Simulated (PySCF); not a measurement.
C5H7BCl2.
Atom-mapped SMILES: `[CH2:1]=[C:2](/[CH:3]=[CH:4]/[CH3:5])[B:6]([Cl:7])[Cl:8]` (hydrogens: H9, H10 on C1; H11 on C3; H12 on C4; H13, H14, H15 on C5)

Computed with PySCF at wB97X-D/def2-SVPD, non-relativistic, on one gas-phase PBE0-D3(BJ)/def2-SVP geometry that isn't relaxed in the solvent. The solvent is an IEF-PCM continuum (Bondi radii, 1.10 Å for H, scaled by 1.2), and excitations are vertical TDDFT with non-equilibrium linear response and a frozen core. Only the electrostatic response of the medium enters.

Gas-phase singlets (H = HOMO, L = LUMO):

| state | E (eV) | λ (nm) | f | leading configurations |
| --- | --- | --- | --- | --- |
| S1 | 4.519 | 274 | 0.094 | H→L 94% |
| S2 | 5.728 | 216 | 0.040 | H-1→L 83% |
| S3 | 5.755 | 215 | 0.086 | H-2→L 77%, H→L+1 14% |
| S4 | 5.891 | 210 | 0.349 | H→L+1 68%, H-2→L 11%, H-4→L 10% |
| S5 | 6.682 | 186 | 0.088 | H-4→L 51%, H-3→L 31% |

Give the list for chloroform (ε = 4.711), n² = 2.09.

```
state  E (eV)  λ (nm)      f           leading configurations  change by rank (eV)
   S1   4.395     282  0.133                          H→L 96%               -0.124
   S2   5.680     218  0.478             H→L+1 75%, H-2→L 11%               -0.048
   S3   5.784     214  0.016             H-2→L 67%, H-1→L 21%               +0.029
   S4   5.855     212  0.107  H-1→L 58%, H→L+1 14%, H-4→L 12%               -0.036
   S5   6.639     187  0.137   H-4→L 49%, H-3→L 22%, H→L+2 9%               -0.043
```

Give the list for dichloromethane (ε = 8.93), n² = 2.03.

```tsv
state	E (eV)	λ (nm)	f	leading configurations	change by rank (eV)
S1	4.390	282	0.129	H→L 96%	-0.129
S2	5.684	218	0.474	H→L+1 75%, H-2→L 11%, H-1→L 8%	-0.044
S3	5.791	214	0.026	H-2→L 74%, H-1→L 12%	+0.036
S4	5.870	211	0.099	H-1→L 66%, H→L+1 12%, H-4→L 10%	-0.021
S5	6.641	187	0.126	H-4→L 36%, H-3→L 29%, H→L+2 15%	-0.041
```

The ground-state energy changes by -0.099 eV from gas to dichloromethane. By how much does the total energy of gas-phase S1 change?

E(S1) = E(S0) + excitation energy, so it changes by -0.099 − 0.129 = -0.228 eV: it is lowered more than the ground state, which is what a red shift means. This is the vertical state, with the slow part of the continuum still set for S0.

How do the frontier levels move from gas to dichloromethane?

```csv
orbital,gas (eV),solvent (eV),change (eV),"Löwdin shares, gas","Löwdin shares, solvent"
LUMO+2,1.69,1.66,-0.03,"B6 49 %, Cl8 16 %, Cl7 14 %, C1 6 %","B6 50 %, Cl8 17 %, Cl7 15 %, C1 5 %"
LUMO+1,1.15,1.23,+0.08,"C4 22 %, C3 17 %, B6 13 %, C2 13 %","C4 22 %, C3 17 %, C2 13 %, B6 12 %"
LUMO,-0.23,-0.20,+0.03,"B6 28 %, C1 24 %, C2 16 %, Cl7 11 %","B6 29 %, C1 23 %, C2 15 %, Cl7 12 %"
HOMO,-8.63,-8.54,+0.09,"C4 24 %, C3 23 %, C1 19 %, C2 14 %","C4 24 %, C3 23 %, C1 18 %, C2 14 %"
HOMO-1,-10.71,-10.78,-0.07,"Cl7 42 %, Cl8 37 %, C2 6 %, C1 4 %","Cl8 37 %, Cl7 31 %, C2 10 %, C3 7 %"
HOMO-2,-10.88,-10.85,+0.03,"Cl7 22 %, Cl8 17 %, C2 16 %, B6 12 %","Cl7 29 %, C2 15 %, B6 12 %, C3 10 %"
HOMO-3,-11.29,-11.37,-0.08,"Cl8 45 %, Cl7 41 %, B6 8 %","Cl8 50 %, Cl7 26 %, B6 7 %"
```

The HOMO–LUMO gap goes from 8.40 to 8.34 eV. Rows go by rank; for HOMO-2 and HOMO-1 the atom shares or the degeneracy differ between the runs, so the row needn't follow one orbital.

Time: 42 s wall; peak memory 1.1 GiB. Hardware: one thread, Arm Neoverse V1 (aarch64), shared host with 32 logical CPUs at a one-minute load of 20. This is the whole response run at wB97X-D/def2-SVPD in dichloromethane, SCF included.

Shape of the structure used: `[CH2:1]=[C:2](/[CH:3]=[CH:4]/[CH3:5])[B:6]([Cl:7])[Cl:8]`: C1–C2–C3–C4 165°, C1–C2–B6–Cl7 145°.

The pairwise dispersion term of wB97X-D wasn't added to the energies; at a given geometry it leaves orbitals and properties as they are.
